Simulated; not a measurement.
Results of a calculation; reference values are marked as such.
Neutral roentgenium inside a hard spherical wall (all orbitals vanish at R), configuration held at [Rn] 5f14 6d10 7s1 and not refilled when levels cross. Code: a radial shooting solver on a logarithmic mesh with Libxc functionals. Model: scalar-relativistic Kohn-Sham, PBE, spin-polarised, spherical densities, finite nucleus; open shells are filled with parallel spins first (spin-orbit coupling, left out, can overturn this in heavy ions); Fermi nuclear charge, rms radius 6.05 fm (estimated from 0.836 A^(1/3) + 0.57 fm). Eigenvalues in eV for spin up, with the zero of energy where the potential of the charges vanishes at infinity; a dash marks a level that is unbound or too diffuse for the functional's potential to be trusted. A positive occupied level is held by the wall or, in an anion where self-interaction has pushed it up, behind a barrier. The pressure on the wall is -dE/dV.

| R (bohr) | E (hartree) | kinetic (hartree) | e(5f) | e(6p) | e(7s) | e(6d) | e(7p, empty) | e(7d, empty) | pressure (GPa) |
|---|---|---|---|---|---|---|---|---|---|
| free | -45781.1550 | 60104.990 | -63.120 | -56.127 | -8.609 | -6.537 | - | - | 0 |
| 15 | -45781.1550 | 60104.990 | -63.120 | -56.127 | -8.609 | -6.537 | -0.943 | - | < 0.0001 |
| 12 | -45781.1550 | 60104.990 | -63.119 | -56.127 | -8.609 | -6.537 | -0.910 | 2.127 | < 0.0001 |
| 10 | -45781.1550 | 60104.991 | -63.115 | -56.122 | -8.606 | -6.533 | -0.813 | 2.994 | 0.00162 |
| 7 | -45781.1512 | 60105.028 | -62.922 | -55.935 | -8.453 | -6.367 | 0.051 | 6.797 | 0.273 |
| 5 | -45781.0769 | 60105.537 | -61.164 | -54.273 | -6.925 | -4.894 | 3.884 | 16.810 | 11.3 |
| 3.5 | -45780.2524 | 60109.734 | -52.453 | -46.480 | 2.553 | 2.644 | 21.004 | 48.030 | 301 |
| 3 | -45778.9148 | 60115.773 | -44.128 | -39.368 | 14.041 | 10.530 | 39.741 | 76.572 | 1100 |
| 2.5 | -45775.0262 | 60132.525 | -28.268 | -25.841 | 41.384 | 27.378 | 81.081 | 133.05 | 4920 |
| 2 | -45761.4582 | 60188.455 | 5.507 | 5.941 | 117.02 | 69.988 | 184.25 | 260.98 | 29400 |
| 1.5 | -45699.3223 | 60425.384 | 93.431 | 113.05 | 370.38 | 211.88 | 495.80 | 616.59 | 271000 |

Time and hardware: 11 timed runs behind this took 0.34 to 0.43 s of wall time each (median 0.39 s), on one thread (processor not recorded).
